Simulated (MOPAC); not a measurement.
Input file for MOPAC: PM3 on BFH4O (SMILES BF.O), a point of a bond scan (R = 1.080 Å).

```
PM3 1SCF PRECISE CHARGE=0 THREADS=1
BFH4O

B     -0.69712148 1     0.24214872 1     0.15347662 1
H     -0.90982702 1     0.37624792 1     1.20428672 1
H     -1.54976694 1    -0.17853158 1    -0.57952617 1
F      0.15679436 1     1.16836710 1    -0.40105240 1
O      0.34632678 1    -1.19622151 1     0.24625223 1
H      1.12413546 1    -0.97129229 1     0.77640151 1
H      0.66293638 1    -1.39759941 1    -0.64584812 1
```

Output:

```
*******************************************************************************
 **                                                                           **
 **                              MOPAC v23.2.5                                **
 **                                                                           **
 *******************************************************************************
 ** MOPAC's Digital Object Identifier: https://doi.org/10.5281/zenodo.6511958 **
 **                                                                           **
 ** Please cite the open-source release paper for use of this MOPAC version:  **
 ** J. E. Moussa and J. J. P. Stewart (2026)                                  **
 ** MOPAC: An open-source semiempirical molecular orbital program             **
 ** J. Open Source Softw., 11(119), 8025, https://doi.org/10.21105/joss.08025 **
 *******************************************************************************

                              PM3 CALCULATION RESULTS

 *******************************************************************************
 *  PM3        - The PM3 Hamiltonian to be used
 *
 *
 *
 *                 CHARGE ON SYSTEM = 0
 *
 *
 *
 *  PRECISE    - TIGHTER CRITERIA TO BE USED
 *  1SCF       - DO 1 SCF AND THEN STOP
 *  THREADS=1  - MULTI-THREADING NOT USED
 *  T=         - A TIME OF 172800.0 SECONDS REQUESTED
 *  DUMP=N     - RESTART FILE WRITTEN EVERY 7200.0 SECONDS REQUESTED
 *******************************************************************************
PM3 1SCF PRECISE CHARGE=0 THREADS=1
 BFH4O

   ATOM   CHEMICAL          X               Y               Z
  NUMBER   SYMBOL      (ANGSTROMS)     (ANGSTROMS)     (ANGSTROMS)

     1       B         -0.69712148  *   0.24214872  *   0.15347662  *
     2       H         -0.90982702  *   0.37624792  *   1.20428672  *
     3       H         -1.54976694  *  -0.17853158  *  -0.57952617  *
     4       F          0.15679436  *   1.16836710  *  -0.40105240  *
     5       O          0.34632678  *  -1.19622151  *   0.24625223  *
     6       H          1.12413546  *  -0.97129229  *   0.77640151  *
     7       H          0.66293638  *  -1.39759941  *  -0.64584812  *



          CARTESIAN COORDINATES

    NO.       ATOM           X           Y           Z

     1         B         -0.6971      0.2421      0.1535
     2         H         -0.9098      0.3762      1.2043
     3         H         -1.5498     -0.1785     -0.5795
     4         F          0.1568      1.1684     -0.4011
     5         O          0.3463     -1.1962      0.2463
     6         H          1.1241     -0.9713      0.7764
     7         H          0.6629     -1.3976     -0.6458

  H: (PM3): J. J. P. STEWART, J. COMP. CHEM. 10, 209 (1989).
  B: (PM3): J. J. P. STEWART, J. MOL. MOD., 10, 155-164 (2004)
  O: (PM3): J. J. P. STEWART, J. COMP. CHEM. 10, 209 (1989).
  F: (PM3): J. J. P. STEWART, J. COMP. CHEM. 10, 209 (1989).

           Empirical Formula: H4 O B F  =     7 atoms



      MOLECULAR POINT GROUP   :   Cs


      RHF CALCULATION, NO. OF DOUBLY OCCUPIED LEVELS = 10


 -------------------------------------------------------------------------------
 PM3 1SCF PRECISE CHARGE=0 THREADS=1
 BFH4O



     1SCF WAS SPECIFIED, SO BFGS WAS NOT USED
     SCF FIELD WAS ACHIEVED


                              PM3 CALCULATION
                                                       MOPAC v23.2.5 Linux




          FINAL HEAT OF FORMATION =       -151.25749 KCAL/MOL =    -632.86134 KJ/MOL


          COSMO AREA              =         82.40 SQUARE ANGSTROMS
          COSMO VOLUME            =         63.65 CUBIC ANGSTROMS

          IONIZATION POTENTIAL    =         11.519144 EV
          HOMO LUMO ENERGIES (EV) =        -11.519  1.306
          NO. OF FILLED LEVELS    =         10
          MOLECULAR WEIGHT        =         49.8394         POINT GROUP:  Cs

          MOLECULAR DIMENSIONS (Angstroms)

            Atom       Atom       Distance
            H     6    H     3     3.10109
            H     7    H     2     2.83582
            O     5    F     4     2.07749


          SCF CALCULATIONS        =          1





   ATOM   CHEMICAL          X               Y               Z
  NUMBER   SYMBOL      (ANGSTROMS)     (ANGSTROMS)     (ANGSTROMS)

     1       B         -0.69712148  *   0.24214872  *   0.15347662  *
     2       H         -0.90982702  *   0.37624792  *   1.20428672  *
     3       H         -1.54976694  *  -0.17853158  *  -0.57952617  *
     4       F          0.15679436  *   1.16836710  *  -0.40105240  *
     5       O          0.34632678  *  -1.19622151  *   0.24625223  *
     6       H          1.12413546  *  -0.97129229  *   0.77640151  *
     7       H          0.66293638  *  -1.39759941  *  -0.64584812  *

                             CARTESIAN COORDINATES

   1    B       -0.697121480     0.242148720     0.153476620
   2    H       -0.909827020     0.376247920     1.204286720
   3    H       -1.549766940    -0.178531580    -0.579526170
   4    F        0.156794360     1.168367100    -0.401052400
   5    O        0.346326780    -1.196221510     0.246252230
   6    H        1.124135460    -0.971292290     0.776401510
   7    H        0.662936380    -1.397599410    -0.645848120


           Empirical Formula: H4 O B F  =     7 atoms



      MOLECULAR POINT GROUP   :   Cs


                  EIGENVALUES
 -39.88152 -25.63410 -20.33714 -20.15812 -17.51069 -17.24078 -16.72565 -15.04519
 -14.13724 -11.51914   1.30611   2.84334   3.12700   4.59226   5.04485   5.06770


              NET ATOMIC CHARGES AND DIPOLE CONTRIBUTIONS

  ATOM NO.   TYPE          CHARGE      No. of ELECS.   s-Pop       p-Pop
    1          B          -0.215381        3.2154     1.01021     2.20517
    2          H           0.028934        0.9711     0.97107
    3          H           0.032301        0.9677     0.96770
    4          F          -0.150164        7.1502     1.60223     5.54794
    5          O          -0.127720        6.1277     1.70878     4.41894
    6          H           0.216043        0.7840     0.78396
    7          H           0.215988        0.7840     0.78401
 DIPOLE           X         Y         Z       TOTAL
 POINT-CHG.     1.883    -2.793     0.193     3.374
 HYBRID         0.962    -0.082    -0.258     1.000
 SUM            2.845    -2.875    -0.066     4.045


          ATOMIC ORBITAL ELECTRON POPULATIONS

     Atom    s        px        py        pz
    1  B   1.01021   0.69853   0.54371   0.96294
    2  H   0.97107
    3  H   0.96770
    4  F   1.60223   1.82059   1.79689   1.93046
    5  O   1.70878   1.37902   1.75014   1.28977
    6  H   0.78396
    7  H   0.78401

 **********************
 *                    *
 * JOB ENDED NORMALLY *
 *                    *
 **********************




 == MOPAC DONE ==
```

The run finished.

Cost: very roughly 0.020 core-seconds.
